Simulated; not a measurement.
Question: Species: Fl. Configuration: [Rn] 5f14 6d10 7s2 7d2 (a chosen configuration; the ground configuration is not known). Method: Dirac Kohn-Sham, LDA (Slater exchange, VWN5 correlation), spin-unpolarised, spherical densities, finite nucleus; open shells fill j = l - 1/2 first; Fermi nuclear charge, rms radius 6.1 fm (estimated from 0.836 A^(1/3) + 0.57 fm); computed with a radial shooting solver on a logarithmic mesh with Libxc functionals. Some entries of the table are withheld. Estimate them.

orbital  occ.  eigenvalue (hartree)  <r> (bohr)
1s1/2       2             -7378.673    0.009494
2s1/2       2             -1512.710     0.03889
2p1/2       2             -1478.168     0.02993
2p3/2       4             -1037.186     0.04370
3s1/2       2             -407.1706      0.1034
3p1/2       2             -389.3574     0.09527
3p3/2       4             -282.4288      0.1198
3d3/2       4             -253.5529      0.1020
3d5/2       6             -235.7027      0.1086
4s1/2       2                   (1)      0.2220
4p1/2       2             -108.5686      0.2170
4p3/2       4             -77.92167      0.2617
4d3/2       4             -63.83141      0.2528
4d5/2       6             -58.98171      0.2645
4f5/2       6             -40.50109      0.2434
4f7/2       8             -39.06541      0.2489
5s1/2       2             -31.24161      0.4376
5p1/2       2             -27.18076      0.4433
5p3/2       4             -18.25420      0.5303
5d3/2       4             -12.28882      0.5583
5d5/2       6             -11.04227      0.5839
6s1/2       2              -6.16607      0.8859
6p1/2       2              -4.65789      0.9393
5f5/2       6                   (2)      0.6668
5f7/2       8                   (3)      0.6827
6p3/2       4              -2.71678       1.166
6d3/2       4              -0.97197       1.473
6d5/2       6              -0.80928       1.578
7s1/2       2              -0.79283       2.113
7d3/2       2              -0.04441       6.677
7d5/2       0              -0.04015       7.061

Answer: 
(1) 4s1/2 eigenvalue (hartree): -117.4865
(2) 5f5/2 eigenvalue (hartree): -3.96476
(3) 5f7/2 eigenvalue (hartree): -3.69328

The run behind this took 0.24 s of wall time on one thread (processor not recorded).
